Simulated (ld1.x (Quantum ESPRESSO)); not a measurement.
## Building the RRKJ potential for gold (Wu–Cohen, fully relativistic).

- Element: gold
- Generator: ld1.x (Quantum ESPRESSO) 7.5
- Type: norm-conserving RRKJ (Kleinman–Bylander form)
- Functional: Wu–Cohen
- Relativity: fully relativistic
- Frozen core: [Kr] 4d10 4f14
- Valence charge: 19
- Reference configuration: 5s2 5p6 5d10 6s1 6p0
- Partial waves: 5s (bound): rc 1.40 bohr; 5d (bound): rc 1.60 bohr; 5p (bound): rc 0.95 bohr
- Local potential: the p channel
- Core correction: none
- rho0: 0.01

Open shells are filled in proportion to 2j + 1 (rel_dist='average').

Occupied shells without a wave of their own: 6s. They enter only through the test configuration that unscreens the potential.

All-electron outer shells of the reference configuration (Wu–Cohen, scalar-relativistic, ld1.x):

```
shell  level (eV)  outermost node (bohr)  outermost maximum (bohr)
   4d     -325.87                   0.20                      0.41
   5s     -108.45                   0.48                      0.84
   4f      -81.19                      –                      0.37
   5p      -59.81                   0.52                      0.96
   5d       -6.90                   0.56                      1.21
   6s       -5.80                   1.11                      2.32
   6p       -0.69                   1.32                      3.55
```

Tests: 5s2 5p6 5d10 6s0 6p0; 5s2 5p6 5d9 6s0 6p0; 5s2 5p6 5d8 6s0 6p0; 5s2 5p6 5d9 6s1 6p1; 5s2 5p6 5d10 6s0 6p1; 5s2 5p6 5d7 6s0 6p0; 5s2 5p5 5d10 6s1 6p0. Which has the largest error in its energy relative to the reference configuration, and how large is it?

5s2 5p6 5d7 6s0 6p0, with -1992 meV (all-electron minus pseudo) on +112.38 eV.

A Bessel basis up to 400 Ry misses an occupied level by 2.33 Ry, so cutoffs and ghosts were not judged. The potential misses its own reference levels by up to 11.7 eV, so it is not fit for use.

Run time: the run behind this took 3.1 s of wall time on one thread (processor not recorded).
